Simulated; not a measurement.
A set of 12 reactions (atomization), with CCSD(T)/CBS values in kJ/mol:

| reaction | ΔE |
| --- | --- |
| `N/C=N/[SiH3]` → C• + 6 H• + 2 N• + Si• | 3535.4 |
| `CN(C)[SiH]([SiH3])Cl` → 2 C• + Cl• + 10 H• + N• + 2 Si• | 5535.9 |
| `FC[SiH](F)[AlH2]` → Al• + C• + 2 F• + 5 H• + Si• | 3284.1 |
| `[CH3][GeH2][C]#CF` → 3 C• + F• + Ge• + 5 H• | 3718.2 |
| `C[O][Ga]([OH])[O]C` → 2 C• + Ga• + 7 H• + 3 O• | 4858.4 |
| `[SiH3][O][GeH2][SH]` → Ge• + 6 H• + O• + S• + Si• | 3097.5 |
| `CB1CB1CCl` → 2 B• + 3 C• + Cl• + 7 H• | 4964.4 |
| `C1=N[SiH2]O[SiH2]1` → C• + 5 H• + N• + O• + 2 Si• | 3812.6 |
| `C[CH]CC`• → 4 C• + 9 H• | 4996.7 |
| `[SiH3]SB1BC1` → 2 B• + C• + 6 H• + S• + Si• | 3800.4 |
| `[F][Al-]([F])([F])[SH2+]` → Al• + 3 F• + 2 H• + S• | 2650.6 |
| `[CH3][Mg][OH]` → C• + 4 H• + Mg (atom) + O• | 2342.7 |

Computed with an electronic-structure code on PBE0-D4/def2-TZVP structures; ΔE is electronic, products minus reactants. CBS: MP2 limit from def2 TZ/QZ plus the TZ coupled-cluster correction, frozen cores. This one scheme is used for every species, atoms too. DFT in def2-TZVPP. B3LYP here is the variant with VWN-RPA as its local correlation; programs differ in this. No spin–orbit coupling; open shells (•) take unrestricted orbitals. Spin–orbit coupling would lower the free atoms: a little for Al, B, C, Cl, F, O, S, Si; clearly for Ga, Ge. Bonds to Ga, Ge, Mg are less sure, by a few kJ/mol each and by 10 to 20 or more in all where they break to atoms, as the def2 sets lack core-valence functions. Scalar relativity is left out up to krypton. One conformer a species, not always the lowest. Close contacts that the SMILES don't draw, and that count in the energies: H···B 1.50 Å in `CB1CB1CCl`.

Question: Give the mean, mean absolute and largest difference (level minus CCSD(T)/CBS, kJ/mol) for: r2SCAN-D4, B3LYP-D4, ωB97X-V, B2PLYP, PBE, B3LYP, MP2/def2-TZVPP, SCS-MP2/def2-TZVPP, CCSD(T)/def2-TZVPP, HF/def2-QZVPP, MP2/def2-QZVPP, HF/CBS(def2), MP2/CBS(def2), CCSD/CBS(def2). (An estimate is asked.)

Answer: the program gave:
```
             level     mean  mean absolute  largest
         r2SCAN-D4     10.6           23.7     85.5
          B3LYP-D4     -9.3           28.9    -59.5
           ωB97X-V     10.6           22.3     41.8
            B2PLYP    -46.2           46.2    -76.3
               PBE     34.5           51.4    149.6
             B3LYP    -44.3           45.8    -89.9
    MP2/def2-TZVPP    -40.0           42.5   -114.9
SCS-MP2/def2-TZVPP    -56.3           56.3    -98.8
CCSD(T)/def2-TZVPP   -102.2          102.2   -146.7
     HF/def2-QZVPP  -1039.1         1039.1  -1457.4
    MP2/def2-QZVPP     21.0           32.2     69.0
      HF/CBS(def2)  -1038.1         1038.1  -1456.1
     MP2/CBS(def2)     62.2           62.2    116.9
    CCSD/CBS(def2)    -56.5           56.5    -79.3
```

The largest T1 diagnostic in the set is 0.018, for Al• (customary mark 0.045).

CCSD(T)/CBS is a level of theory with its own doubt, and the functionals carry their triple-zeta basis error, so these figures describe this set and don't rank the functionals.

Wall times of runs on species here (7 to 16 atoms): PBE0-D4/def2-TZVPP single point (12 runs), 0.7 to 10 s each on 2 to 8 threads, plus one NVIDIA H100 GPU for one of the runs; r2SCAN-D4/def2-TZVPP single point (12 runs), 1.2 to 10 s each on 2 to 8 threads, plus one NVIDIA H100 GPU for one of the runs; wB97X-V/def2-TZVPP single point (12 runs), 2.2 to 16 s each on 2 to 8 threads, plus one NVIDIA H100 GPU for one of the runs; MP2/def2-QZVPP single point (12 runs), 3.4 to 73 s each on 2 to 8 threads, plus one NVIDIA H100 GPU for one of the runs; CCSD(T)/def2-TZVPP single point (12 runs), 6 s to 24 min each on 2 to 8 threads, plus one NVIDIA H100 GPU for one of the runs; PBE0-D4/def2-TZVP vibrational analysis (9 runs), 21 s to 9.1 min each on 2 to 8 threads. They ran on various AMD EPYC, Arm Neoverse and Intel Xeon processors (where recorded). Some hosts and some GPUs were shared with other jobs. The program was a development build.
